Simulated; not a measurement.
Charge is removed step by step from the 5d (averaged over the sub-levels emptied) level of At2+, starting from [Hg] 6p3. All-electron calculation, Dirac Kohn-Sham, PBE, spin-unpolarised, spherical densities, point nucleus; open shells are shared between the two j in proportion to 2j + 1. Program: a radial shooting solver on a logarithmic mesh with Libxc functionals.

| removed (e) | E - E(0) (eV) | eigenvalue (eV) | E minus straight line (eV) |
|---|---|---|---|
| 0 | 0.000 | -58.439 | 0.000 |
| 0.25 | 15.101 | -62.380 | -1.508 |
| 0.5 | 31.196 | -66.391 | -2.021 |
| 0.75 | 48.302 | -70.467 | -1.524 |
| 1 | 66.435 | -74.606 | 0.000 |

Removing the whole electron costs 66.435 eV by Delta-SCF, against 58.439 eV from minus the eigenvalue at the starting occupation. Slater's transition state (half an electron removed) gives 66.391 eV. Integrating minus the eigenvalue over the occupation (Janak's theorem) gives 66.435 eV. The mean slope of the eigenvalue, de/dn, is 16.2 eV per electron.

Run times: 5 timed runs behind this needed 0.19 s of wall time each, on one thread (processor not recorded).
